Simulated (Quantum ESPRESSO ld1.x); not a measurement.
Values are calculated unless marked as measured or tabulated.
All-electron atom: Ge+ in [Ar] 3d10 4s2 4p1. Level of theory: Dirac Kohn-Sham, revPBE, spin-unpolarised, spherical densities, point nucleus; open shells are shared between the two j in proportion to 2j + 1; speed of light set to 685.18 atomic units (5 times the physical value, a model run) (ld1.x of Quantum ESPRESSO 7.5).

Unscreened Slater integrals over Kohn-Sham orbitals (eV). Large and small components are both included.

integral,value
"F0(4p3/2,4p3/2)",9.5928
"F2(4p3/2,4p3/2)",4.9886
"F0(4p3/2,4p1/2)",9.5957
"G2(4p3/2,4p1/2)",4.9900
"F0(4p3/2,4s1/2)",10.550
"G1(4p3/2,4s1/2)",6.8624
"F0(4p3/2,3d5/2)",12.553
"F2(4p3/2,3d5/2)",2.3679
"G1(4p3/2,3d5/2)",0.86775
"G3(4p3/2,3d5/2)",0.74703
"F0(4p3/2,3d3/2)",12.553
"F2(4p3/2,3d3/2)",2.3672
"G1(4p3/2,3d3/2)",0.86719
"G3(4p3/2,3d3/2)",0.74662
"F0(4p1/2,4p1/2)",9.5985
"F0(4p1/2,4s1/2)",10.554
"G1(4p1/2,4s1/2)",6.8677
"F0(4p1/2,3d5/2)",12.560
"G3(4p1/2,3d5/2)",0.74826
"F0(4p1/2,3d3/2)",12.560
"G1(4p1/2,3d3/2)",0.86888
"F0(4s1/2,4s1/2)",11.905
"F0(4s1/2,3d5/2)",15.211
"G2(4s1/2,3d5/2)",1.3989
"F0(4s1/2,3d3/2)",15.212
"G2(4s1/2,3d3/2)",1.3981
"F0(3d5/2,3d5/2)",34.505
"F2(3d5/2,3d5/2)",16.085
"F4(3d5/2,3d5/2)",10.032
"F0(3d5/2,3d3/2)",34.510
"F2(3d5/2,3d3/2)",16.088
"G2(3d5/2,3d3/2)",16.087
"G4(3d5/2,3d3/2)",10.033
"F0(3d3/2,3d3/2)",34.515
"F2(3d3/2,3d3/2)",16.090

The calculation behind this needed 0.7 s (wall time) on one thread (processor not recorded).
